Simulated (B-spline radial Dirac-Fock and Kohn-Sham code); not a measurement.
Level of theory: Dirac-Fock (average of configuration) total-energy differences with a finite nucleus, the Breit interaction including its frequency dependence, and self-energy and vacuum-polarisation corrections; a B-spline atomic structure program. Free neutral atoms.

Question: Order these X-ray lines by photon energy, lowest first.
A. Nb Lγ2
B. Te Lβ2
C. Bk Mγ
D. Fm Mζ1
E. Cs Lα2
F. Bk Mζ2

Answer: A (2667.4 eV), F (2786.9 eV), D (3110.0 eV), C (4082.1 eV), E (4272.8 eV), B (4303.6 eV).

Values without a named source are computed, but for edge energies of neutral atoms, which are taken from tables.
